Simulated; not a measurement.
Species: Ra+. Configuration: [Rn] 7s1 (the NIST ground configuration).

All-electron calculation, Dirac Kohn-Sham, PBE, spin-unpolarised, spherical densities, point nucleus. Program: a radial shooting solver on a logarithmic mesh with Libxc functionals.

Energy parts (Ry):
total: -50100.1478
kinetic: 60101.7232
electron-nucleus: -128184.7022
Hartree: 18865.9713
exchange-correlation: -883.1401

Orbitals (lengths in bohr, moments of r in powers of bohr; r(max) is where P^2 peaks; r(90%) holds 90 % of the orbital's charge):
| orbital | occ. | eigenvalue (Ry) | <r^4> | <r> | r(max) | r(90%) | small-component weight |
|---|---|---|---|---|---|---|---|
| 1s1/2 | 2 | -7645.984 | 2.468e-07 | 0.01455 | 0.008768 | 0.0268 | 1.15e-01 |
| 2s1/2 | 2 | -1403.974 | 0.00003427 | 0.06041 | 0.05186 | 0.0953 | 2.69e-02 |
| 2p1/2 | 2 | -1351.512 | 0.00001987 | 0.04921 | 0.03743 | 0.0829 | 2.70e-02 |
| 2p3/2 | 4 | -1125.380 | 0.00003509 | 0.05890 | 0.04586 | 0.0957 | 2.32e-02 |
| 3s1/2 | 2 | -348.4872 | 0.001224 | 0.1571 | 0.1461 | 0.232 | 9.16e-03 |
| 3p1/2 | 2 | -324.7510 | 0.001048 | 0.1480 | 0.1356 | 0.224 | 9.10e-03 |
| 3p3/2 | 4 | -273.2735 | 0.001588 | 0.1655 | 0.1525 | 0.248 | 8.00e-03 |
| 3d3/2 | 4 | -235.2107 | 0.001019 | 0.1431 | 0.1177 | 0.223 | 7.89e-03 |
| 3d5/2 | 6 | -224.5422 | 0.001150 | 0.1484 | 0.1223 | 0.229 | 7.60e-03 |
| 4s1/2 | 2 | -85.79157 | 0.02557 | 0.3436 | 0.3264 | 0.492 | 3.26e-03 |
| 4p1/2 | 2 | -75.26252 | 0.02641 | 0.3429 | 0.3229 | 0.497 | 3.16e-03 |
| 4p3/2 | 4 | -62.15815 | 0.03882 | 0.3786 | 0.3561 | 0.547 | 2.73e-03 |
| 4d3/2 | 4 | -45.25070 | 0.04217 | 0.3779 | 0.3450 | 0.561 | 2.52e-03 |
| 4d5/2 | 6 | -42.81795 | 0.04706 | 0.3888 | 0.3548 | 0.576 | 2.42e-03 |
| 4f5/2 | 6 | -20.68916 | 0.05619 | 0.3850 | 0.3060 | 0.602 | 2.07e-03 |
| 4f7/2 | 8 | -20.08434 | 0.05938 | 0.3907 | 0.3103 | 0.610 | 2.03e-03 |
| 5s1/2 | 2 | -18.15573 | 0.5078 | 0.7322 | 0.6897 | 1.04 | 9.84e-04 |
| 5p1/2 | 2 | -14.24664 | 0.6334 | 0.7682 | 0.7143 | 1.10 | 8.92e-04 |
| 5p3/2 | 4 | -11.37354 | 0.9487 | 0.8494 | 0.7869 | 1.21 | 7.52e-04 |
| 5d3/2 | 4 | -5.71717 | 1.847 | 0.9791 | 0.8679 | 1.44 | 5.66e-04 |
| 5d5/2 | 6 | -5.30948 | 2.099 | 1.010 | 0.8930 | 1.48 | 5.36e-04 |
| 6s1/2 | 2 | -2.96972 | 14.32 | 1.676 | 1.521 | 2.39 | 2.17e-04 |
| 6p1/2 | 2 | -1.93685 | 25.39 | 1.910 | 1.689 | 2.76 | 1.66e-04 |
| 6p3/2 | 4 | -1.51985 | 41.91 | 2.159 | 1.895 | 3.13 | 1.30e-04 |
| 7s1/2 | 1 | -0.56571 | 630.3 | 4.307 | 3.834 | 6.19 | 3.36e-05 |

The highest occupied level is 7s1/2 at -7.697 eV. Summed over all electrons, <r^2> = 79.28 bohr^2, which gives a Langevin (diamagnetic) susceptibility term of -62.8 x 10^-6 cm^3/mol. The density falls to 0.001 e/bohr^3 at r = 4.78 bohr.

The run behind this took 0.21 s of wall time on one thread (processor not recorded).
